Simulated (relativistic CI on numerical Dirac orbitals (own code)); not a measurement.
Computed by Dirac-Coulomb-Breit CI, separate exchange-only KLI orbitals for each configuration, model QED, unscaled Slater integrals (own radial code, finite nucleus).

Configuration list (outside the closed core 1s2): 2s2 2p5, 2s 2p6, 2s2 2p4 3s, 2s2 2p4 3p, 2s2 2p4 3d, 2p6 3s, 2s 2p5 3s, 2s2 2p4 4s, 2p6 3p, 2s2 2p3 3s2, 2s2 2p4 4p, 2p6 3d, 2s2 2p4 4d, 2s 2p5 3p, 2s2 2p4 4f, 2s2 2p3 3s 3p, 2s 2p5 3d, 2s2 2p4 5s, 2s2 2p3 3s 3d, 2s2 2p4 5p, 2s2 2p3 3p2, 2s2 2p4 5d, 2s2 2p4 5f, 2s2 2p4 5g, 2s2 2p3 3p 3d, 2s2 2p3 3d2, 2s 2p4 3s2, 2s 2p5 4s, 2s 2p4 3s 3p, 2s 2p5 4p, 2s 2p5 4d, 2s 2p5 4f, 2s 2p4 3s 3d, 2s 2p4 3p2, 2s 2p4 3p 3d, 2s 2p5 5s. Levels of other configurations are missing.

At this charge energies of transitions that change n are usually good to better than 1 %, and those within a shell (Δn = 0) to a few per cent.

Outline of the computed level scheme of Ts CIX. Lowest level of each configuration: 2s2 2p5 2P°_3/2 at 0.0 eV; 2s 2p6 2S_1/2 at 15104.2 eV; 2s2 2p4 3s 4P_5/2 at 19679.0 eV; 2s2 2p4 3p 2D°_5/2 at 19923.2 eV; 2s2 2p4 3d 2F_7/2 at 24269.8 eV; 2s2 2p4 4s 4P_5/2 at 30831.8 eV; 2s2 2p4 4p 2D°_5/2 at 30927.5 eV; 2s2 2p4 4d 2F_7/2 at 32689.6 eV.

Some strong electric-dipole decays among the lowest 45 levels: 2s2 2p4 3d 2P_3/2 → 2s2 2p5 2P°_3/2 (1.3e+16 s⁻¹); 2s2 2p4 3d 2D_5/2 → 2s2 2p5 2P°_3/2 (1.2e+16 s⁻¹); 2s2 2p4 3d 2D_5/2 → 2s2 2p5 2P°_3/2 (5.7e+15 s⁻¹); 2s2 2p4 3d 2P_1/2 → 2s2 2p5 2P°_3/2 (4.9e+15 s⁻¹); 2s2 2p4 4d 2D_5/2 → 2s2 2p5 2P°_3/2 (4.5e+15 s⁻¹); 2s 2p6 2S_1/2 → 2s2 2p5 2P°_3/2 (3.3e+15 s⁻¹); 2s2 2p4 3d 4P_1/2 → 2s2 2p5 2P°_3/2 (3.0e+15 s⁻¹); 2s2 2p4 3s 2P_3/2 → 2s2 2p5 2P°_3/2 (2.7e+15 s⁻¹).

LS names give the leading component of a level, which can be under half, so a name can repeat, a term be missing and a line seem to break the LS rules.

Cost: the run behind this took 2.8 s (wall time) on one thread (processor not recorded).
